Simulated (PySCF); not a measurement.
Compound: C₈H₁₃F₂ (charge +1).
Atom-mapped SMILES: `[F:1][CH:2]([F:3])[CH2:4][C+:5]1[CH2:6][CH2:7][CH2:8][CH2:9][CH2:10]1` (hydrogens: H11 on C2; H12, H13 on C4; H14, H15 on C6; H16, H17 on C7; H18, H19 on C8; H20, H21 on C9; H22, H23 on C10)

Computed with PBE0-D3(BJ)/def2-SVP geometry optimisation, gas phase in PySCF 2.14.0.

Entries marked ? are missing. Bonds in one row agree within 0.01 Å.

| coordinate | value |
| --- | --- |
| F1–C2, C2–F3 | 1.342 Å |
| C2–C4 | ? |
| C4–C5 | 1.478 Å |
| C5–C6, C5–C10 | ? |
| C6–C7, C9–C10 | ? |
| C7–C8, C8–C9 | 1.522 Å |
| C2–H11 | 1.102 Å |
| C4–H12, C4–H13 | 1.099 Å |
| C6–H14, C10–H22 | 1.125 Å |
| C6–H15, C10–H23 | 1.105 Å |
| C7–H16 and 3 like bonds | 1.101 Å |
| C8–H18, C8–H19 | 1.102 Å |
| F1–C2–F3 | 108.1° |
| F1–C2–C4 | 109.9° |
| C2–C4–C5 | 110.7° |
| C4–C5–C6 | 119.1° |
| C6–C5–C10 | ? |
| C5–C6–C7 | 117.8° |
| C6–C7–C8 | ? |
| C7–C8–C9 | ? |

Problem. Estimate the withheld lengths and angles.

Solution. 
- C2–C4 = 1.549 Å, drawn single (CHF2 carbon to chain CH2 carbon); 0.03 Å above the sum of covalent radii, 1.52 Å.
- C5–C6, C5–C10 = 1.452 Å, drawn single (formal carbocation centre to ring CH2 carbon); 0.04 Å below the sum of covalent radii, 1.49 Å.
- C6–C7, C9–C10 = 1.522 Å, drawn single (both ends ring CH2 carbon); equal to the sum of covalent radii, 1.52 Å.
- C6–C5–C10 = 121.1°, at the formal carbocation centre, inside a 6-membered ring; the outer atoms are 2.529 Å apart.
- C6–C7–C8 = 111.7°, at the ring CH2 carbon, inside a 6-membered ring; the outer atoms are 2.520 Å apart.
- C7–C8–C9 = 110.8°, at the ring CH2 carbon, inside a 6-membered ring; the outer atoms are 2.506 Å apart.

Radii are Cordero's, carbon taken as 0.76, 0.73 or 0.69 Å for four, three, and two or fewer neighbours.

Whether it is a minimum is left open (no frequencies). Torsions: F1–C2–C4–C5 -59°, C2–C4–C5–C6 -85°, C4–C5–C6–C7 -173°, C5–C6–C7–C8 -36°, C6–C7–C8–C9 56°, C7–C8–C9–C10 -56°.

One conformer stands for the species.

The PBE0-D3(BJ)/def2-SVP geometry optimisation behind this (23 atoms in its input) took 6 min of wall time on one thread of Intel Xeon at 2.5 GHz, with a peak memory of 0.91 GiB. The host was shared with other jobs.
